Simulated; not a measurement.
Relaxation of C6H22Si6, a cluster cut from zinc blende SiC (hydrogen-capped) with RKS PBE-D4/def2-SVP.

```sh
$ dft run in.yaml --threads 2 --pin off --events-out ev --progress --plain --max-ram 32768MiB --backend cuda --devices 0, --max-vram 18GiB
```

```yaml
crystal:
  periodic: [false, false, false]
  atoms:
    - {symbol: Si, position_ang: [-1.661450, 0.604540, -2.859440]}
    - {symbol: Si, position_ang: [-1.630790, 0.569760, 1.672830]}
    - {symbol: Si, position_ang: [0.609080, -1.655760, -2.863600]}
    - {symbol: Si, position_ang: [0.577040, -1.630170, 1.671340]}
    - {symbol: Si, position_ang: [0.580720, 0.582250, -0.605570]}
    - {symbol: Si, position_ang: [0.617700, 0.617660, 3.924030]}
    - {symbol: C, position_ang: [-0.579810, -0.577600, -3.881560]}
    - {symbol: C, position_ang: [-0.467140, -0.469440, 0.587000]}
    - {symbol: C, position_ang: [-0.538760, 1.633860, -1.729170]}
    - {symbol: C, position_ang: [-0.574640, 1.625130, 2.843590]}
    - {symbol: C, position_ang: [1.635590, -0.532690, -1.731080]}
    - {symbol: C, position_ang: [1.627800, -0.572300, 2.843930]}
    - {symbol: H, position_ang: [-2.637400, -0.157370, -2.065390]}
    - {symbol: H, position_ang: [-2.414530, 1.492340, -3.766380]}
    - {symbol: H, position_ang: [-2.509330, -0.312400, 2.461360]}
    - {symbol: H, position_ang: [-2.507340, 1.433700, 0.861300]}
    - {symbol: H, position_ang: [-0.147510, -2.636300, -2.069940]}
    - {symbol: H, position_ang: [1.498220, -2.402350, -3.773640]}
    - {symbol: H, position_ang: [-0.301480, -2.513620, 2.458680]}
    - {symbol: H, position_ang: [1.442630, -2.502010, 0.856350]}
    - {symbol: H, position_ang: [1.486420, 1.489710, 0.143640]}
    - {symbol: H, position_ang: [-0.148090, -0.149740, 4.918230]}
    - {symbol: H, position_ang: [1.522730, 1.524180, 4.656710]}
    - {symbol: H, position_ang: [-1.220490, -1.220640, -4.482600]}
    - {symbol: H, position_ang: [0.002560, 0.009110, -4.592200]}
    - {symbol: H, position_ang: [-1.101950, -1.104830, -0.033550]}
    - {symbol: H, position_ang: [-1.153200, 2.291520, -1.118980]}
    - {symbol: H, position_ang: [0.085130, 2.283590, -2.341550]}
    - {symbol: H, position_ang: [-1.225430, 2.214190, 3.487060]}
    - {symbol: H, position_ang: [-0.006110, 2.341280, 2.251630]}
    - {symbol: H, position_ang: [2.295070, -1.146190, -1.121610]}
    - {symbol: H, position_ang: [2.284050, 0.094520, -2.341630]}
    - {symbol: H, position_ang: [2.217790, -1.222270, 3.487060]}
    - {symbol: H, position_ang: [2.342950, -0.001670, 2.253160]}
basis:
  gaussian: {orbitals: def2-SVP}
hamiltonian: {xc: pbe, dispersion: d4}
scf: {lower_state_search: "off"}
output: {orbitals: {seedname: orbitals}}
relax: {f_tol: 0.03, max_steps: 70}
```

It took 15 s on 2 threads of AMD EPYC 7R13 on a shared host and a share (18 GiB) of an NVIDIA H100 80GB HBM3.

Positions (Å) and forces (eV/Å) at steps 1, 2, 3, 4 of 4:

```xyz
34
step=1 energy=-53796.7203 eV
Si   -1.661    0.605   -2.859    0.908    0.048   -0.118
Si   -1.631    0.570    1.673    0.821    0.069    0.106
Si    0.609   -1.656   -2.864    0.039    0.910   -0.105
Si    0.577   -1.630    1.671    0.053    0.812    0.101
Si    0.581    0.582   -0.606   -0.268   -0.272   -0.495
Si    0.618    0.618    3.924    0.022    0.027   -0.817
C    -0.580   -0.578   -3.882   -0.084   -0.085    0.868
C    -0.467   -0.469    0.587    0.396    0.400    0.327
C    -0.539    1.634   -1.729   -0.074   -0.897    0.165
C    -0.575    1.625    2.844   -0.027   -0.822    0.007
C     1.636   -0.533   -1.731   -0.893   -0.071    0.166
C     1.628   -0.572    2.844   -0.821   -0.028    0.001
H    -2.637   -0.157   -2.065   -0.409   -0.364    0.390
H    -2.415    1.492   -3.766   -0.343    0.355   -0.351
H    -2.509   -0.312    2.461   -0.346   -0.405    0.332
H    -2.507    1.434    0.861   -0.345    0.352   -0.398
H    -0.148   -2.636   -2.070   -0.361   -0.412    0.387
H     1.498   -2.402   -3.774    0.362   -0.347   -0.359
H    -0.301   -2.514    2.459   -0.402   -0.348    0.330
H     1.443   -2.502    0.856    0.355   -0.342   -0.393
H     1.486    1.490    0.144    0.235    0.237    0.330
H    -0.148   -0.150    4.918   -0.365   -0.365    0.418
H     1.523    1.524    4.657    0.369    0.370    0.309
H    -1.220   -1.221   -4.483   -0.475   -0.477   -0.405
H     0.003    0.009   -4.592    0.441    0.443   -0.408
H    -1.102   -1.105   -0.034   -0.432   -0.437   -0.475
H    -1.153    2.292   -1.119   -0.476    0.477    0.468
H     0.085    2.284   -2.342    0.476    0.382   -0.470
H    -1.225    2.214    3.487   -0.488    0.387    0.481
H    -0.006    2.341    2.252    0.448    0.440   -0.435
H     2.295   -1.146   -1.122    0.473   -0.474    0.463
H     2.284    0.095   -2.342    0.377    0.476   -0.467
H     2.218   -1.222    3.487    0.391   -0.491    0.486
H     2.343   -0.002    2.253    0.446    0.453   -0.439
34
step=2 energy=-53796.9307 eV
Si   -1.652    0.610   -2.866    0.213   -0.018   -0.002
Si   -1.618    0.572    1.671    0.203    0.007   -0.012
Si    0.614   -1.647   -2.870   -0.021    0.215    0.001
Si    0.579   -1.618    1.670    0.004    0.201   -0.015
Si    0.576    0.578   -0.613   -0.105   -0.108   -0.083
Si    0.623    0.623    3.918   -0.002    0.000   -0.205
C    -0.587   -0.585   -3.888    0.037    0.037    0.268
C    -0.472   -0.474    0.573    0.161    0.161    0.147
C    -0.548    1.639   -1.719    0.066   -0.282   -0.009
C    -0.574    1.633    2.847    0.016   -0.253   -0.033
C     1.640   -0.541   -1.721   -0.280    0.067   -0.007
C     1.636   -0.572    2.846   -0.253    0.017   -0.031
H    -2.629   -0.174   -2.047   -0.132   -0.107    0.109
H    -2.437    1.507   -3.777   -0.096    0.090   -0.093
H    -2.504   -0.335    2.469   -0.108   -0.095    0.099
H    -2.501    1.441    0.827   -0.119    0.103   -0.088
H    -0.165   -2.629   -2.052   -0.106   -0.132    0.108
H     1.513   -2.426   -3.784    0.092   -0.097   -0.095
H    -0.325   -2.508    2.467   -0.094   -0.107    0.098
H     1.451   -2.496    0.824    0.103   -0.119   -0.088
H     1.474    1.478    0.191    0.070    0.070    0.074
H    -0.166   -0.167    4.915   -0.101   -0.102    0.127
H     1.539    1.540    4.673    0.097    0.097    0.098
H    -1.238   -1.238   -4.498   -0.113   -0.113   -0.092
H     0.011    0.016   -4.599    0.119    0.119   -0.146
H    -1.114   -1.118   -0.059   -0.126   -0.127   -0.088
H    -1.173    2.306   -1.100   -0.114    0.106    0.106
H     0.094    2.289   -2.342    0.133    0.135   -0.129
H    -1.238    2.226    3.501   -0.121    0.093    0.119
H     0.010    2.353    2.245    0.114    0.132   -0.117
H     2.309   -1.166   -1.103    0.105   -0.113    0.106
H     2.288    0.104   -2.343    0.133    0.132   -0.129
H     2.231   -1.235    3.500    0.094   -0.122    0.121
H     2.355    0.015    2.246    0.133    0.115   -0.119
34
step=3 energy=-53796.9487 eV
Si   -1.652    0.603   -2.858    0.015    0.006   -0.004
Si   -1.619    0.575    1.666    0.021    0.003    0.006
Si    0.607   -1.648   -2.861    0.006    0.016   -0.004
Si    0.582   -1.619    1.665    0.003    0.021    0.006
Si    0.580    0.582   -0.613    0.003    0.004    0.010
Si    0.615    0.615    3.919   -0.004   -0.004   -0.014
C    -0.584   -0.582   -3.884   -0.015   -0.014   -0.091
C    -0.467   -0.470    0.574   -0.012   -0.013   -0.014
C    -0.534    1.635   -1.728   -0.028    0.144    0.002
C    -0.572    1.630    2.842   -0.017    0.074    0.010
C     1.636   -0.527   -1.730    0.142   -0.028    0.002
C     1.633   -0.570    2.842    0.073   -0.016    0.010
H    -2.620   -0.193   -2.018    0.001   -0.005   -0.002
H    -2.465    1.497   -3.762    0.001   -0.005    0.004
H    -2.512   -0.336    2.471   -0.002   -0.001    0.002
H    -2.513    1.450    0.821    0.004   -0.003    0.000
H    -0.184   -2.620   -2.022   -0.005    0.001   -0.002
H     1.502   -2.455   -3.768   -0.005    0.000    0.004
H    -0.325   -2.516    2.469   -0.001   -0.002    0.002
H     1.460   -2.509    0.818   -0.003    0.004    0.000
H     1.480    1.484    0.200   -0.006   -0.006   -0.006
H    -0.188   -0.190    4.910   -0.003   -0.003   -0.002
H     1.527    1.529    4.701   -0.003   -0.003    0.000
H    -1.235   -1.234   -4.508   -0.006   -0.006    0.054
H     0.016    0.021   -4.602    0.015    0.015    0.047
H    -1.115   -1.119   -0.061    0.005    0.005    0.018
H    -1.154    2.328   -1.117   -0.012   -0.069    0.008
H     0.110    2.287   -2.360    0.022   -0.061   -0.020
H    -1.239    2.234    3.496    0.003   -0.039    0.001
H     0.019    2.356    2.242    0.008   -0.036   -0.007
H     2.331   -1.146   -1.120   -0.068   -0.011    0.007
H     2.285    0.120   -2.362   -0.061    0.022   -0.020
H     2.239   -1.235    3.495   -0.039    0.003    0.001
H     2.358    0.024    2.242   -0.036    0.007   -0.007
34
step=4 energy=-53796.9516 eV
Si   -1.651    0.601   -2.860    0.004   -0.002    0.003
Si   -1.615    0.579    1.667    0.003    0.005    0.009
Si    0.605   -1.646   -2.863   -0.003    0.004    0.003
Si    0.586   -1.614    1.666    0.005    0.002    0.009
Si    0.579    0.581   -0.616    0.002    0.002   -0.011
Si    0.611    0.611    3.922   -0.001   -0.001   -0.003
C    -0.582   -0.580   -3.890    0.001    0.001   -0.003
C    -0.466   -0.468    0.575   -0.003   -0.003   -0.008
C    -0.535    1.638   -1.731   -0.006    0.001    0.001
C    -0.569    1.633    2.845   -0.002    0.001    0.000
C     1.638   -0.528   -1.733    0.002   -0.006    0.001
C     1.637   -0.566    2.844    0.001   -0.002    0.000
H    -2.614   -0.200   -2.020    0.002   -0.001    0.001
H    -2.470    1.492   -3.761   -0.001    0.000   -0.001
H    -2.511   -0.329    2.472    0.000    0.000   -0.001
H    -2.506    1.454    0.819    0.000    0.000    0.000
H    -0.193   -2.614   -2.024   -0.001    0.002    0.001
H     1.497   -2.461   -3.766    0.000   -0.001   -0.001
H    -0.318   -2.515    2.470    0.000    0.000   -0.001
H     1.464   -2.501    0.817    0.000    0.000    0.000
H     1.479    1.483    0.197   -0.001   -0.001   -0.002
H    -0.197   -0.201    4.902   -0.003   -0.003   -0.003
H     1.518    1.520    4.715    0.000    0.000    0.002
H    -1.235   -1.234   -4.508    0.003    0.003    0.004
H     0.022    0.027   -4.600   -0.002   -0.002    0.000
H    -1.116   -1.121   -0.053    0.001    0.001    0.003
H    -1.160    2.320   -1.116    0.002   -0.002   -0.002
H     0.113    2.280   -2.367    0.003   -0.002    0.000
H    -1.237    2.234    3.500    0.002   -0.003   -0.001
H     0.028    2.354    2.244    0.001   -0.001    0.001
H     2.323   -1.152   -1.120   -0.002    0.002   -0.002
H     2.278    0.123   -2.369   -0.002    0.003    0.000
H     2.240   -1.232    3.499   -0.003    0.002   -0.001
H     2.356    0.033    2.243   -0.001    0.001    0.001
```
